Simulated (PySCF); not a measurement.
## Structure elucidation problem

The spectra below were simulated for a compound C$_{3}$H$_{11}$ClSi$_{3}$.

1H NMR (300 MHz, computed): δ 5.35 (m, 1H), 5.30 (m, 1H), 4.99 (m, 1H), 4.88 (m, 1H), 4.70 (m, 1H), 1.33 (m, 3H), 1.16 (m, 1H), 0.62 (m, 1H), 0.49 (m, 1H).

13C{1H} NMR (computed): δ 18.2 (CH3), 11.6 (CH), -9.2 (CH2).

- coordinates at the GFN2-xTB level
- σ from GIAO-PBE0/pcSseg-1
- run in PySCF 2.14.0 with density-fitted response routines
- equivalent nuclei averaged, no solvent, relativity neglected, single conformer

Chemical shifts δ = σref − σ; TMS for 1H (31.72 ppm), 13C (186.93 ppm), all at this level.

Problem. Choose the structure that fits.
A. C=C(C)[SiH2][Si@H]([SiH3])Cl
B. [SiH3]/C=C(/Cl)[SiH2]C[SiH3]
C. C=C(C)[Si@@H](Cl)[SiH2][SiH3]
D. [SiH3]/C=C(\Cl)[SiH2]C[SiH3]
E. ClC1[SiH2]C[SiH2]C[SiH2]1
F. C[C@@H]1[SiH2]C[Si@H]1[SiH2]Cl

Solution. F. 

1. The formula gives 1 degree of unsaturation (1 ring in the answer).
2. 3 carbon signals for 3 carbons: no two carbons are equivalent.
3. Carbon types of the structure: 1 × CH, 1 × CH2, 1 × CH3, leaving 5 H on heteroatoms.
4. δC 18.2: methyl carbon; aliphatic region, no heteroatom directly attached.
5. δC 11.6: sp3 CH bonded to 2 Si; an electropositive neighbour leaves it electron-rich and shielded.
6. δC -9.2: sp3 CH2 bonded to 2 Si; an electropositive neighbour leaves it electron-rich and shielded.
7. δH 1.16: hydrogen on an sp3 CH bonded to 2 Si.
8. δH 0.62, 0.49: hydrogen on an sp3 CH2 bonded to 2 Si; an electropositive neighbour shields it, as in TMS itself.

The others: [SiH3]/C=C(\Cl)[SiH2]C[SiH3] would give 5 signals for carbon-bound and other non-exchanging H, not 9; ClC1[SiH2]C[SiH2]C[SiH2]1 would give 2 carbon signals, not 3; C=C(C)[Si@@H](Cl)[SiH2][SiH3] would give 7 signals for carbon-bound and other non-exchanging H, not 9; C=C(C)[SiH2][Si@H]([SiH3])Cl would give 7 signals for carbon-bound and other non-exchanging H, not 9; [SiH3]/C=C(/Cl)[SiH2]C[SiH3] would give 5 signals for carbon-bound and other non-exchanging H, not 9.

Shifts are as computed. Against solution values, carbons near 30 ppm lie about +3 ppm off and those near 130 ppm about +5 ppm. Of 1309 compounds with measured shifts, 239 miss one by over three times the rms of a fit or turn the order of signals round; such compounds aren't used in these exercises. No couplings were computed; multiplicities are counted from neighbouring protons, with m where these are inequivalent, close in shift, in a saturated or five-membered ring or joined by F or P, and br s for small geminal =CH2 splittings.

Time and hardware: 6 timed runs behind this (PBE0/pcSseg-1 NMR shielding; inputs of 18 atoms) took 38 to 85 s of wall time each (median 73 s), on one thread of Arm Neoverse N1 or Arm Neoverse V1. The hosts were shared with other jobs.
